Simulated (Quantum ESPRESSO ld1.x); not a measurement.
Input (ld1.x (Quantum ESPRESSO 7.5)):

```
 &input
    atom='Ra',
    iswitch=1,
    rel=2,
    dft='EV93',
    config='[Rn] 7s1 6d0 7p0',
    rel_dist='energy',
    verbosity='high',
    lsmall=.true.,
    prefix='ld1',
    max_out_wfc=37,
    file_charge='ld1.rho',
 /
```

Command: `OMP_NUM_THREADS=1 ld1.x < ld1.in > ld1.out`

Output (excerpt):

```
     Program LD1 v.7.5 starts

     --------------------------- All-electron run ----------------------------

     dirac relativistic calculation

     atomic number is 88.00
     dft =EV93   lsd =0 sic =0 latt =0  beta=0.20 tr2=1.0E-14
     Exchange-correlation= EV93
                           (   1   4  25   0   0   0   0)
     mesh =2137 r(mesh) = 100.55081 a.u. xmin = -8.00 dx = 0.00800
     1 Ry =  13.60569312 eV, c = 137.03599908

     n l j   nl                  e(Ry)          e(Ha)          e(eV)
     Spin orbit split results
     1 0 0.5 1S 1( 2.00)   -7646.458233752   -3823.229116876-104035.3642062
     2 0 0.5 2S 1( 2.00)   -1404.168309286    -702.084154643 -19104.6831092
     2 1 0.5 2P 1( 2.00)   -1351.136471788    -675.568235894 -18383.1482024
     2 1 1.5 2P 1( 4.00)   -1125.153553188    -562.576776594 -15308.4939609
     3 0 0.5 3S 1( 2.00)    -348.582494556    -174.291247278  -4742.7064490
     3 1 0.5 3P 1( 2.00)    -324.701461776    -162.350730888  -4417.7884455
     3 1 1.5 3P 1( 4.00)    -273.248437152    -136.624218576  -3717.7343822
     4 0 0.5 4S 1( 2.00)     -85.860648726     -42.930324363  -1168.1936379
     4 1 0.5 4P 1( 2.00)     -75.282619159     -37.641309580  -1024.2722138
     4 1 1.5 4P 1( 4.00)     -62.191005320     -31.095502660   -846.1517334
     3 2 1.5 3D 1( 4.00)    -235.204954329    -117.602477165  -3200.1264296
     3 2 2.5 3D 1( 6.00)    -224.539659045    -112.269829522  -3055.0176949
     5 0 0.5 5S 1( 2.00)     -18.163793366      -9.081896683   -247.1309985
     5 1 0.5 5P 1( 2.00)     -14.248270909      -7.124135454   -193.8576015
     5 1 1.5 5P 1( 4.00)     -11.393059391      -5.696529695   -155.0104698
     4 2 1.5 4D 1( 4.00)     -45.271610438     -22.635805219   -615.9516388
     4 2 2.5 4D 1( 6.00)     -42.839707167     -21.419853584   -582.8639092
     6 0 0.5 6S 1( 2.00)      -2.964040148      -1.482020074    -40.3278207
     5 2 1.5 5D 1( 4.00)      -5.731787633      -2.865893816    -77.9849436
     5 2 2.5 5D 1( 6.00)      -5.325022401      -2.662511201    -72.4506207
     4 3 2.5 4F 1( 6.00)     -20.698711411     -10.349355706   -281.6203155
     4 3 3.5 4F 1( 8.00)     -20.093810949     -10.046905475   -273.3902254
     6 1 0.5 6P 1( 2.00)      -1.933162315      -0.966581158    -26.3020132
     6 1 1.5 6P 1( 4.00)      -1.520536363      -0.760268181    -20.6879511
     7 0 0.5 7S 1( 1.00)      -0.572941161      -0.286470580     -7.7952616
     6 2 1.5 6D 1( 0.00)      -0.466569204      -0.233284602     -6.3479974
     6 2 2.5 6D 1( 0.00)      -0.443300226      -0.221650113     -6.0314068
     7 1 0.5 7P 1( 0.00)      -0.399607995      -0.199803997     -5.4369437
     7 1 1.5 7P 1( 0.00)      -0.360413068      -0.180206534     -4.9036696
     Averaged results
     1 0     1S 1( 2.00)   -7646.458233752   -3823.229116876-104035.3642062
     2 0     2S 1( 2.00)   -1404.168309286    -702.084154643 -19104.6831092
     2 1     2P 1( 6.00)   -1200.481192721    -600.240596361 -16333.3787081
     3 0     3S 1( 2.00)    -348.582494556    -174.291247278  -4742.7064490
     3 1     3P 1( 6.00)    -290.399445360    -145.199722680  -3951.0857367
     4 0     4S 1( 2.00)     -85.860648726     -42.930324363  -1168.1936379
     4 1     4P 1( 6.00)     -66.554876600     -33.277438300   -905.5252269
     3 2     3D 1(10.00)    -228.805777159    -114.402888579  -3113.0611888
     5 0     5S 1( 2.00)     -18.163793366      -9.081896683   -247.1309985
     5 1     5P 1( 6.00)     -12.344796563      -6.172398282   -167.9595137
     4 2     4D 1(10.00)     -43.812468476     -21.906234238   -596.0990010
     6 0     6S 1( 2.00)      -2.964040148      -1.482020074    -40.3278207
     5 2     5D 1(10.00)      -5.487728494      -2.743864247    -74.6643498
     4 3     4F 1(14.00)     -20.353054004     -10.176527002   -276.9174069
     6 1     6P 1( 6.00)      -1.658078347      -0.829039173    -22.5593052
     7 0     7S 1( 1.00)      -0.572941161      -0.286470580     -7.7952616
     6 2     6D 1( 0.00)      -0.452607817      -0.226303909     -6.1580431
     7 1     7P 1( 0.00)      -0.373478043      -0.186739022     -5.0814276

     final scf error:  5.3E-15 reached in  35 iterations

     Etot =  -50107.705297 Ry,  -25053.852648 Ha, -681750.061365 eV

     Ekin =   60112.095441 Ry,   30056.047721 Ha,  817866.723552 eV
     Encl = -128194.546956 Ry,  -64097.273478 Ha,-1744175.665924 eV
     Eh   =   18865.487509 Ry,    9432.743755 Ha,  256678.033669 eV
     Exc  =    -890.741291 Ry,    -445.370646 Ha,  -12119.152662 eV

     normalization and overlap integrals

     s(1S/1S) =  1.000000  <r> =   0.0145  <r2> =    0.0003  r(max) =   0.0088
     LC norm =  0.88484139 + SC norm =  0.11515861 =  1.00000000
     s(2S/2S) =  1.000000  <r> =   0.0604  <r2> =    0.0044  r(max) =   0.0515
     LC norm =  0.97310841 + SC norm =  0.02689159 =  1.00000000
     s(2P/2P) =  1.000000  <r> =   0.0492  <r2> =    0.0031  r(max) =   0.0380
     LC norm =  0.97303067 + SC norm =  0.02696933 =  1.00000000
     s(2P/2P) =  1.000000  <r> =   0.0589  <r2> =    0.0042  r(max) =   0.0457
     LC norm =  0.97681502 + SC norm =  0.02318498 =  1.00000000
     s(3S/3S) =  1.000000  <r> =   0.1571  <r2> =    0.0284  r(max) =   0.1458
     LC norm =  0.99083701 + SC norm =  0.00916299 =  1.00000000
     s(3P/3P) =  1.000000  <r> =   0.1480  <r2> =    0.0257  r(max) =   0.1357
     LC norm =  0.99089804 + SC norm =  0.00910196 =  1.00000000
     s(3P/3P) =  1.000000  <r> =   0.1655  <r2> =    0.0318  r(max) =   0.1518
     LC norm =  0.99200445 + SC norm =  0.00799555 =  1.00000000
     s(4S/4S) =  1.000000  <r> =   0.3435  <r2> =    0.1333  r(max) =   0.3271
     LC norm =  0.99674355 + SC norm =  0.00325645 =  1.00000000
     s(4P/4P) =  1.000000  <r> =   0.3429  <r2> =    0.1339  r(max) =   0.3220
     LC norm =  0.99684710 + SC norm =  0.00315290 =  1.00000000
     s(4P/4P) =  1.000000  <r> =   0.3784  <r2> =    0.1627  r(max) =   0.3572
     LC norm =  0.99727054 + SC norm =  0.00272946 =  1.00000000
     s(3D/3D) =  1.000000  <r> =   0.1431  <r2> =    0.0240  r(max) =   0.1184
     LC norm =  0.99211506 + SC norm =  0.00788494 =  1.00000000
     s(3D/3D) =  1.000000  <r> =   0.1484  <r2> =    0.0257  r(max) =   0.1223
     LC norm =  0.99239978 + SC norm =  0.00760022 =  1.00000000
     s(5S/5S) =  1.000000  <r> =   0.7328  <r2> =    0.6003  r(max) =   0.6884
     LC norm =  0.99902114 + SC norm =  0.00097886 =  1.00000000
     s(5P/5P) =  1.000000  <r> =   0.7688  <r2> =    0.6639  r(max) =   0.7165
     LC norm =  0.99911233 + SC norm =  0.00088767 =  1.00000000
     s(5P/5P) =  1.000000  <r> =   0.8493  <r2> =    0.8100  r(max) =   0.7887
     LC norm =  0.99925020 + SC norm =  0.00074980 =  1.00000000
     s(4D/4D) =  1.000000  <r> =   0.3778  <r2> =    0.1646  r(max) =   0.3460
     LC norm =  0.99747814 + SC norm =  0.00252186 =  1.00000000
     s(4D/4D) =  1.000000  <r> =   0.3887  <r2> =    0.1740  r(max) =   0.3544
     LC norm =  0.99758369 + SC norm =  0.00241631 =  1.00000000
     s(6S/6S) =  1.000000  <r> =   1.6786  <r2> =    3.1501  r(max) =   1.5199
     LC norm =  0.99978450 + SC norm =  0.00021550 =  1.00000000
     s(5D/5D) =  1.000000  <r> =   0.9783  <r2> =    1.0903  r(max) =   0.8682
     LC norm =  0.99943418 + SC norm =  0.00056582 =  1.00000000
     s(5D/5D) =  1.000000  <r> =   1.0090  <r2> =    1.1603  r(max) =   0.8893
     LC norm =  0.99946426 + SC norm =  0.00053574 =  1.00000000
     s(4F/4F) =  1.000000  <r> =   0.3849  <r2> =    0.1748  r(max) =   0.3069
     LC norm =  0.99793086 + SC norm =  0.00206914 =  1.00000000
     s(4F/4F) =  1.000000  <r> =   0.3906  <r2> =    0.1798  r(max) =   0.3093
     LC norm =  0.99797409 + SC norm =  0.00202591 =  1.00000000
     s(6P/6P) =  1.000000  <r> =   1.9111  <r2> =    4.1110  r(max) =   1.7001
     LC norm =  0.99983557 + SC norm =  0.00016443 =  1.00000000
     s(6P/6P) =  1.000000  <r> =   2.1564  <r2> =    5.2419  r(max) =   1.9015
     LC norm =  0.99987092 + SC norm =  0.00012908 =  1.00000000
     s(7S/7S) =  1.000000  <r> =   4.4453  <r2> =   22.1849  r(max) =   3.8755
     LC norm =  0.99996922 + SC norm =  0.00003078 =  1.00000000
     s(6D/6D) =  1.000000  <r> =   3.6016  <r2> =   15.2684  r(max) =   2.7695
     LC norm =  0.99995436 + SC norm =  0.00004564 =  1.00000000
     s(6D/6D) =  1.000000  <r> =   3.7770  <r2> =   16.7831  r(max) =   2.9057
     LC norm =  0.99995868 + SC norm =  0.00004132 =  1.00000000
     s(7P/7P) =  1.000000  <r> =   5.5568  <r2> =   34.4946  r(max) =   4.8485
     LC norm =  0.99998141 + SC norm =  0.00001859 =  1.00000000
     s(7P/7P) =  1.000000  <r> =   6.1016  <r2> =   41.2998  r(max) =   5.5105
     LC norm =  0.99998448 + SC norm =  0.00001552 =  1.00000000

     LC charge = 86.33310699 + SC charge =  0.66689301 = 87.00000000

     ------------------------ End of All-electron run ------------------------
```

Run on one thread of a shared host, so times are rough (Intel(R) Xeon(R) Processor @ 2.60GHz): 0.74 s of CPU time, 2 s wall, 35 iterations on 2137 mesh points.
